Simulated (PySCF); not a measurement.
**Löwdin shares of the frontier orbitals**

Cu(py)(SiH3), C5H8CuNSi (singlet state).
Cartesian coordinates in Å at the PBE0-D3(BJ)/def2-SVP level; atoms count from 1:
```
atom  x, y, z in Å
Cu1    0.0221    0.0044   -1.7591
N2     0.0122   -0.0126    0.2136
C3    -1.0982    0.3164    0.8867
C4    -1.1571    0.3177    2.2752
C5    -0.0178   -0.0363    2.9939
C6     1.1365   -0.3782    2.2940
C7     1.1076   -0.3533    0.9046
H8    -1.9686    0.5885    0.2838
H9    -2.0843    0.5939    2.7791
H10   -0.0297   -0.0455    4.0863
H11    2.0535   -0.6626    2.8130
H12    1.9912   -0.6147    0.3164
Si13   0.0050    0.0492   -4.0264
H14    1.3085    0.4603   -4.6692
H15   -0.9980    1.0043   -4.6298
H16   -0.3172   -1.2656   -4.6957
```

The calculation used TDDFT CAM-B3LYP/def2-SVPD, vertical, gas phase, core orbitals frozen in the response (PySCF).

Kohn–Sham orbitals with the atoms that hold most of them (Löwdin shares over 4%, at most four atoms; ? is withheld):

```json
{"orbital": "HOMO-3", "ε (eV)": "-8.74", "atoms": "Cu1 76%, Si13 9%, H15 7%, H14 6%"}
{"orbital": "HOMO-2", "ε (eV)": "-8.62", "atoms": "Cu1 75%, Si13 8%, H16 7%"}
{"orbital": "HOMO-1", "ε (eV)": "-8.48", "atoms": "Cu1 76%, Si13 8%, N2 8%"}
{"orbital": "HOMO", "ε (eV)": "-7.01", "atoms": "?"}
{"orbital": "LUMO", "ε (eV)": "?", "atoms": "?"}
{"orbital": "LUMO+1", "ε (eV)": "-0.49", "atoms": "C6 19%, C4 19%, C3 18%, C7 18%"}
{"orbital": "LUMO+2", "ε (eV)": "0.58", "atoms": "Cu1 26%, C6 11%, C4 10%, C5 10%"}
```

(1) Give the leading atoms of the LUMO.

(2) Give the leading atoms of the HOMO.

(3) What is the LUMO energy, and the HOMO–LUMO gap?

Results:

(1) C5 (bonded to 2 C and H) 24%; N2 (bonded to 2 C and Cu) 21%; C7 (bonded to C, N and H) 12%; C3 (bonded to C, N and H) 12%. By element: carbon 48% or more, nitrogen 21%.

(2) Si13 (bonded to Cu and 3 H) 42%; Cu1 (bonded to N and Si) 36%; H15 (bonded to Si) 6%; H14 (bonded to Si) 6%. By element: silicon 42%, copper 36%, hydrogen 12% or more.

(3) ε(LUMO) = -1.10 eV; the gap is 5.91 eV (0.2173 hartree).

Question: The HOMO–LUMO gap is 5.91 eV. Where does the response calculation put the lowest singlet, and from which orbitals?

Answer: S1 is at 3.63 eV (f = 0.0032), 2.29 eV below the gap, made of HOMO→LUMO (90%), HOMO-1→LUMO (9%). 

Question: One configuration dominates each of S1, S2, S3 and S6. Which, and how do the shares of the two leading atoms of either orbital change from the occupied to the empty one?

Answer: 
- S1 (3.63 eV, f 0.0032), HOMO→LUMO (90%): Si13 42% → at most 12%, Cu1 36% → at most 12%, C5 at most 6% → 24%, N2 at most 6% → 21%; the Löwdin share of copper is 36% in HOMO and at most 12% in LUMO
- S2 (4.39 eV, f 0.0000), HOMO→LUMO+1 (95%): Si13 42% → at most 18%, Cu1 36% → at most 18%, C6 at most 6% → 19%, C4 at most 6% → 19%; the Löwdin share of copper is 36% in HOMO and at most 18% in LUMO+1
- S3 (4.42 eV, f 0.0000), HOMO-1→LUMO (86%): Cu1 76% → at most 12%, Si13 8% → at most 12%, C5 at most 4% → 24%, N2 8% → 21%; the Löwdin share of copper is 76% in HOMO-1 and at most 12% in LUMO
- S6 (4.73 eV, f 0.064), HOMO-2→LUMO (77%): Cu1 75% → at most 12%, Si13 8% → at most 12%, C5 at most 4% → 24%, N2 at most 4% → 21%; the Löwdin share of copper is 75% in HOMO-2 and at most 12% in LUMO (metal-to-ligand charge transfer by this measure)

The TDDFT CAM-B3LYP/def2-SVPD run behind this (16 atoms in its input) took 1.8 min of wall time on one thread of Arm Neoverse V1, with a peak memory of 1.4 GiB. The host was shared with other jobs.
